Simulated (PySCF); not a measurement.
thallium atom (Tl), doublet (core potentials on Tl).

Here is a job for PySCF.
```python
from pyscf import gto, scf, dft

mol = gto.M(
    atom='''
Tl    0.000000    0.000000    0.000000
''',
    basis='def2-sv(p)',
    ecp={'Tl': 'def2-sv(p)'},
    charge=0,
    spin=1,
    verbose=4,
)

mf = dft.UKS(mol)
mf.xc = 'blyp'
mf.disp = 'd3bj'
mf.kernel()
mf.analyze()
```

### Question
What does this run give for the HOMO energy, <S^2>, dipole moment, total energy?

### Answer

| Property | Value |
|---|---|
| HOMO energy | -2.45 eV |
| <S^2> | 0.751 |
| dipole moment | 0.00 D |
| total energy | -172.480313 Ha |

These values belong to the state on which the SCF converged, which isn't shown to be the lowest.
